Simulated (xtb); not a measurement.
Cl$_{4}$Fe (SMILES [Cl][Fe-]([Cl])([Cl])[Cl]), charge -1, sextet, geometry from GFN2-xTB (such geometries of metal compounds can be far from the true shape).

xtb was given this input:
```
$ xtb mol.xyz --gfn 2 --chrg -1 --uhf 5 --etemp 5000 --json

# file mol.xyz
5

Fe    -0.00000000    -0.00000000    -0.00000000
Cl     1.71855113    -0.56358205    -1.20848796
Cl     0.65566275     0.46239914     2.02182572
Cl    -0.95592471     1.74942799    -0.87016982
Cl    -1.41828916    -1.64824508     0.05683206
```

**Question.** What does this run give for the partial charges in atom order, total energy (a free energy at this electronic temperature)?

**Answer.** 
The partial charges in atom order is Fe1 0.67, Cl2 -0.42, Cl3 -0.42, Cl4 -0.42, Cl5 -0.42 and the total energy (a free energy at this electronic temperature) comes out as -21.7615 Eh.
